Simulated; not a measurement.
The gradient vanishes at this geometry of C2H6Ge2 (point group Cs).

```xyz
10

Ge    -1.7956     0.3976    -0.1693
Ge     1.6588    -1.0562     0.2745
C      1.2425     0.7826    -0.0642
C      0.1158     0.0920    -0.0093
H     -2.1170     0.9734    -1.5616
H     -2.2562     1.3969     0.9089
H     -2.5387    -0.9341     0.0171
H      2.0069    -1.5141     1.6921
H      2.1509    -1.9522    -0.8636
H      1.5324     1.8141    -0.2247
```
Charge 0, spin multiplicity 1.

A frequency calculation with B3LYP (VWN5)-D3(BJ)/def2-TZVP, restricted follows. What does it show?

First-order saddle, 88i cm⁻¹. Modes (cm⁻¹): 88i, 138, 201, 297, 432, 536, 560, 580, 591, 639, 772, 801, 831, 872, 879, 885, 1035, 1599, 2121, 2126, 2149, 2155, 2162, 3163. The lowest imaginary mode moves mainly H6, H5, H7. Stepping along it and relaxing lowers the energy by 3.39 kJ/mol: the bonds are kept (that point against this one: another conformation, C–C–Ge–H torsions 0/101/103/121° against 60/101/103° with H7 anti to the C=C bond), and the point group is then Cs (minimum). The finite-difference Hessian keeps the D3 coordination weights fixed. Another start of this set ends 137.1 kJ/mol lower than the final point (bonds 1 C–C, 2 C–Ge, 3 C–H, 1 Ge–Ge, 3 Ge–H; C1). The multiplicity was held at 1; other spin states were not compared, and one may lie lower.
